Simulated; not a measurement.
CH7BOSi can be A, `CB(O)[SiH3]`, or B, `BC[SiH2]O`.

Program: an electronic-structure code. Geometries: PBE0-D4/def2-TZVP. ΔE: electronic, gas phase. CCSD(T)/CBS adds triple-zeta CCSD(T) − MP2 to the extrapolated MP2 energy (def2 sets, frozen cores). Functionals use def2-TZVPP. B3LYP here is the variant with VWN-RPA as its local correlation; programs differ in this. One conformer a species, not always the lowest.

A:

Z-matrix (Å, degrees):
```
C
B 1 1.563
H 1 1.096 2 110.5
H 1 1.096 2 110.5 3 116.3
H 1 1.093 2 112.8 3 -121.8
O 2 1.359 1 117.7 3 121.7
Si 2 2.044 1 122.0 3 -58.3
H 6 0.961 2 114.0 1 -180.0
H 7 1.491 2 111.4 1 60.2
H 7 1.495 2 111.4 1 -179.7
H 7 1.491 2 111.5 1 -59.6
```

B:

```xyz
11

B     0.3551    1.5527   -0.9282
C    -0.5792    0.4568   -0.4015
Si    0.4088   -0.8715    0.5038
O    -0.5694   -2.1115    0.9747
H     0.8634    1.4559   -2.0088
H     0.6407    2.4959   -0.2468
H    -1.0982   -0.1050   -1.1857
H    -1.2931    0.8118    0.3505
H     1.4097   -1.4904   -0.3944
H     1.0824   -0.2587    1.6812
H    -1.2202   -1.9361    1.6551
```

(1) Which isomer does CCSD(T)/CBS put lower? Give the gap. (Best estimate.)

(2) Give E(B) − E(A) in kcal/mol with BLYP-D4, B2PLYP, PBE0-D4, B3LYP-D4, r2SCAN-D4, ωB97M-V, PBE-D4. (Best estimate.)

(3) Does the order hold for the free energy at 298.15 K (harmonic terms from PBE0-D4)? (Best estimate.)

Largest T1 diagnostic: 0.013.

## Answers

(1) The program gave: A, by 4.9 kcal/mol.

(2) The program gave: BLYP-D4 8.1, B2PLYP 5.6, PBE0-D4 8.4, B3LYP-D4 6.8, r2SCAN-D4 7.0, ωB97M-V 5.2, PBE-D4 10.5. None reverses the order clearly.

(3) The program gave: Yes: G(B) − G(A) = +4.5 kcal/mol, for one conformer each. Modes under 60 cm⁻¹, often nearly free rotors, make the harmonic entropy too high.

In def2-TZVPP, CCSD(T) changes the Hartree–Fock value by +3.9 kcal/mol (the triples alone add +0.6 kcal/mol) and MP2 changes it by +1.5 kcal/mol. Leaving LDA and LC-ωPBE aside and taking each functional with its dispersion term where it has one, the values, not all of them listed here, spread over 6.0 kcal/mol, from BHLYP-D4 to PBE-D4. LDA lies +1.4 kcal/mol from PBE without D4.

Wall times of runs on species here (11 atoms): BLYP-D4/def2-TZVPP single point (2 runs), 2.3 to 3.1 s each; LC-wPBE/def2-TZVPP single point (2 runs), 2.8 to 3.8 s each; BHLYP-D4/def2-TZVPP single point (2 runs), 3.1 to 5 s each; B97M-V/def2-TZVPP single point (2 runs), 8.5 to 11 s each; PBE0-D4/def2-TZVP relaxation (2 runs), 50 to 63 s each; CCSD(T)/def2-TZVPP single point (2 runs), 4.8 to 4.9 min each. They ran on 2 threads of AMD EPYC 7B13 or Intel Xeon Platinum 8259CL. The hosts were shared with other jobs. The program was a development build.
